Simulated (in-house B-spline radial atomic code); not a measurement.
Inner-shell binding energies (edges) and X-ray emission energies of free atoms and ions, as differences of relaxed hole-state energies with first-order Breit, QED and recoil terms, without correlation or multiplet splittings, in NIST's listed ground configurations. For neutral atoms such line energies lie within some 1 to 5 eV of tabulated X-ray lines (up to 20 eV for the heaviest). K = 1s, L1 = 2s, L2 = 2p1/2, L3 = 2p3/2. A dash marks a subshell that is part filled or wasn't run, or a line left out. Computed with a B-spline radial code for spherical atoms: Dirac-Hartree-Fock, average of the configuration, finite nuclei.

```json
{"ion": "Re5+", "configuration": "[Xe] 4f14 5d2", "K edge (eV)": "71747.7", "L1 edge (eV)": "12610.5", "L3 edge (eV)": "10611.2", "K-L2 (eV)": "59713"}
{"ion": "Os5+", "configuration": "[Xe] 4f14 5d3", "K edge (eV)": "73945.3", "L1 edge (eV)": "13052.8", "L3 edge (eV)": "10950.5", "K-L2 (eV)": "61480.9"}
{"ion": "Ir5+", "configuration": "[Xe] 4f14 5d4", "K edge (eV)": "?", "L1 edge (eV)": "?", "L3 edge (eV)": "?", "K-L2 (eV)": "?"}
{"ion": "Pt5+", "configuration": "[Xe] 4f14 5d5", "K edge (eV)": "?", "L1 edge (eV)": "?", "L3 edge (eV)": "?", "K-L2 (eV)": "?"}
{"ion": "Au5+", "configuration": "[Xe] 4f14 5d6", "K edge (eV)": "80802.6", "L1 edge (eV)": "14444.5", "L3 edge (eV)": "12002.5", "K-L2 (eV)": "66985.3"}
{"ion": "Hg5+", "configuration": "[Xe] 4f14 5d7", "K edge (eV)": "83178.4", "L1 edge (eV)": "14930.7", "L3 edge (eV)": "12364.5", "K-L2 (eV)": "68888.3"}
{"ion": "Tl5+", "configuration": "[Xe] 4f14 5d8", "K edge (eV)": "85600.9", "L1 edge (eV)": "15428.5", "L3 edge (eV)": "12732.2", "K-L2 (eV)": "70826.6"}
{"ion": "Pb5+", "configuration": "[Xe] 4f14 5d9", "K edge (eV)": "88070.5", "L1 edge (eV)": "15938", "L3 edge (eV)": "13105.6", "K-L2 (eV)": "72800.4"}
{"ion": "Bi5+", "configuration": "[Xe] 4f14 5d10", "K edge (eV)": "?", "L1 edge (eV)": "?", "L3 edge (eV)": "?", "K-L2 (eV)": "?"}
{"ion": "At5+", "configuration": "[Xe] 4f14 5d10 6s2", "K edge (eV)": "95785.9", "L1 edge (eV)": "17554", "L3 edge (eV)": "14273.2", "K-L2 (eV)": "78942.7"}
```

Fill in the row of Ir5+.

K edge (eV): 76186.9; L1 edge (eV): 13505.8; L3 edge (eV): 11295.5; K-L2 (eV): 63282.2.

Fill in the row of Pt5+.

K edge (eV): 78472.2; L1 edge (eV): 13969.6; L3 edge (eV): 11646.1; K-L2 (eV): 65116.7.

Fill in the row of Bi5+.

K edge (eV): 90588.4; L1 edge (eV): 16459.7; L3 edge (eV): 13484.7; K-L2 (eV): 74810.6.

Run times: 50 timed runs behind this took 0.98 to 2.2 s of wall time each (median 1.4 s), on one thread (processor not recorded).
